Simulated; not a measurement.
One change: `C[O][SnH]([Cl])[S]C` becomes `C[O][SnH]([Cl])[Cl]`.

PBE0-D4/def2-TZVP geometries, multiplicity 1. Each molecule was computed in one conformer, which needn't be the lowest.

Elements past krypton have def2 core potentials.

```
                                          property  `C[O][SnH]([Cl])[S]C`
             HOMO energy (ωB97M-V/def2-TZVPP) / eV                  -9.50
size of the dipole moment (ωB97M-V/def2-TZVPP) / D                   1.66
                 HOMO energy (PBE/def2-TZVPP) / eV                  -6.05
                HOMO energy (PBE0/def2-TZVPP) / eV                  -7.29
              HOMO–LUMO gap (PBE0/def2-TZVPP) / eV                   5.96
               HOMO energy (B3LYP/def2-TZVPP) / eV                  -7.05
```

Question: Give the same properties after the change, and the shifts. (An estimate is asked.)

Answer: The calculation gave: 
```csv
property,`C[O][SnH]([Cl])[Cl]`,shift
HOMO energy (ωB97M-V/def2-TZVPP) / eV,-10.79,-1.29
size of the dipole moment (ωB97M-V/def2-TZVPP) / D,1.17,-0.49
HOMO energy (PBE/def2-TZVPP) / eV,-6.81,-0.76
HOMO energy (PBE0/def2-TZVPP) / eV,-8.39,-1.10
HOMO–LUMO gap (PBE0/def2-TZVPP) / eV,6.64,0.68
HOMO energy (B3LYP/def2-TZVPP) / eV,-8.14,-1.09
```

With PBE0 the HOMO falls by 1.10 eV and the LUMO falls by 0.42 eV, so the gap widens by about 0.68 eV. PBE moves the HOMO by -0.76 eV and ωB97M-V by -1.29 eV. Dipoles are sizes alone; their direction can turn.

B3LYP here is the variant with VWN-RPA as its local correlation; programs differ in this.

Positive LUMOs are unbound, so they and the gaps depend on the basis.

Wall times of runs on species here (9 to 13 atoms): PBE0-D4/def2-TZVPP single point (2 runs), 3 to 4.2 s each on 2 to 4 threads, plus one NVIDIA H100 GPU for one of the runs; PBE0-D4/def2-TZVP vibrational analysis, 3.1 min on 4 threads. They ran on AMD EPYC 7R13 or Arm Neoverse V1. The hosts and some GPUs were shared, so the times are rough. The program was a development build.
